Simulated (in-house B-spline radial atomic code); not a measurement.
Ionisation energies with and without relativity, with size and susceptibility from the Dirac run. Dirac energy differences include first-order Breit, QED and recoil terms. NIST's values go from ground level to ground level; the uncertainty of those that are theory runs from under 0.1 % in few-electron ions to several per cent in heavy many-electron ones. Computed with a B-spline radial code for spherical atoms: non-relativistic Hartree-Fock and Dirac-Hartree-Fock, averages of the configuration (point nuclei without relativity, finite nuclei with it).

For ions that NIST doesn't list, the configuration is carried over from the isoelectronic series.

```tsv
ion	configuration	configuration after	ionisation non-relativistic (eV)	ionisation Dirac Breit and QED (eV)	tabulated value (eV)	tabulated kind	radius at density 0.001 (bohr)	diamagnetic susceptibility (10⁻⁶ cm³/mol)
Co+	[Ar] 3d8	[Ar] 3d7	16.029	15.875	17.0844	measured	3.289	-15.632
Rh+	[Kr] 4d8	[Kr] 4d7	17.752	17.407	18.08	semi-empirical	3.673	-28.589
Ir+	[Xe] 4f14 5d7 6s1	[Xe] 4f14 5d7	13.605	15.668	17	semi-empirical	4.112	-41.507
Mt+	[Rn] 5f14 6d6 7s2	[Rn] 5f14 6d5 7s2	-	19.054	-	-	4.265	-56.748
```

Timing: 15 timed runs behind this needed 0.05 to 2.3 s of wall time each (median 1.2 s), on one thread (processor not recorded).
